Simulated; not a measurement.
Results of a calculation; reference values are marked as such.
Species: Au III. Configuration: [Xe] 4f14 5d8.75 6p0.25 (fractional occupations, a model configuration). Level of theory: scalar-relativistic Kohn-Sham, PBEsol, spin-polarised, spherical densities, finite nucleus; open shells are filled with parallel spins first (spin-orbit coupling, left out, can overturn this in heavy ions); Fermi nuclear charge, rms radius 5.4371 fm (a radial shooting solver on a logarithmic mesh with Libxc functionals).

Local quantities along the radius. ELF = 1/(1 + alpha^2) is the electron localisation function; alpha = (tau - tau_W)/tau_unif compares the Pauli kinetic energy density with that of the uniform gas (summed over spins). tau is taken from the large components.

```
   r/bohr * ELF (the largest magnitude, 0.999, reaches the edge; | marks zero)
 0.001175 |                                                      *
 0.001368 |                                                      *
 0.001593 |                                                      *
 0.001855 |                                                      *
 0.002159 |                                                      *
 0.002513 |                                                      *
  0.00295 |                                                      *
 0.003434 |                                                      *
 0.003998 |                                                      *
 0.004654 |                                                      *
 0.005418 |                                                      *
 0.006307 |                                                      *
 0.007401 |                                                     *
 0.008616 |                                                     *
  0.01003 |                                                   *
  0.01168 |                                                *
  0.01359 |                                           *
  0.01583 |                                   *
  0.01842 |                         *
  0.02162 |                   *
  0.02517 |                 *
   0.0293 |                     *
  0.03411 |                           *
  0.03971 |                                   *
  0.04623 |                                       *
  0.05425 |                                       *
  0.06316 |                                   *
  0.07353 |                           *
   0.0856 |                   *
  0.09965 |                   *
    0.116 |                          *
   0.1361 |                                   *
   0.1585 |                                      *
   0.1845 |                                  *
   0.2148 |                       *
   0.2501 |              *
   0.2911 |                   *
   0.3416 |                                *
   0.3977 |                                      *
    0.463 |                                     *
    0.539 |                              *
   0.6275 |                    *
   0.7305 |                 *
   0.8504 |                       *
   0.9979 |                                *
    1.162 |                                   *
    1.352 |                                 *
    1.574 |                          *
    1.833 |                   *
    2.134 |           *
    2.504 |      *
    2.915 |  *
    3.394 | *
    3.951 |*
    4.599 |*
    5.354 *
    6.283 *
    7.315 *
```

On this mesh the ELF has minima near r = 0.025, 0.100, 0.25, 0.73 bohr, which separate the shells, and maxima near 0.054 (0.73), 0.16 (0.72), 0.40 (0.71), 1.2 (0.66).

Timing: the run behind this took 0.28 s of wall time on one thread of Arm Neoverse V2. The host was shared with other jobs.
